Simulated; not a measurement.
All-electron atom: the berkelium ion Bk93.7+ in 1s(up 1, down 0.3) 2s2 (fractional occupations, a model configuration).

All-electron calculation, scalar-relativistic Kohn-Sham, LDA (Slater exchange, Perdew-Wang correlation), spin-polarised, spherical densities, finite nucleus; Fermi nuclear charge, rms radius 5.82 fm (estimated from 0.836 A^(1/3) + 0.57 fm). Program: a radial shooting solver on a logarithmic mesh with Libxc functionals.

Energy parts (hartree):
part                       energy
total                  -9905.3756
kinetic                13589.6762
electron-nucleus      -23600.3801
Hartree                  167.4138
exchange-correlation     -62.0855

Orbitals (lengths in bohr, moments of r in powers of bohr; <r^-3> diverges for s and p1/2):
| orbital | occ. | eigenvalue (hartree) | <r^-3> | <r^2> | <r> | <r^4> |
|---|---|---|---|---|---|---|
| 1s up | 1 | -5397.215 | - | 0.0002216 | 0.01252 | 1.424e-07 |
| 1s down | 0.3 | -5384.048 | - | 0.0002222 | 0.01254 | 1.433e-07 |
| 2s up | 1 | -1373.902 | - | 0.003074 | 0.05083 | 0.00001640 |
| 2s down | 1 | -1372.198 | - | 0.003082 | 0.05089 | 0.00001647 |

The highest occupied level is 2s down at -37339 eV. Spin moment in Bohr magnetons: 0.7. Summed over all electrons, <r^2> = 0.006444 bohr^2, which gives a Langevin (diamagnetic) susceptibility term of -0.0051 x 10^-6 cm^3/mol. The electron density at the nucleus is 7.212e+06 e/bohr^3 (large components only). The density falls to 0.001 e/bohr^3 at r = 0.21 bohr. The spin density at the nucleus is 3078758 e/bohr^3 (1s 3076008, 2s 2750).

The calculation behind this took 0.07 s (wall time) on one thread (processor not recorded).
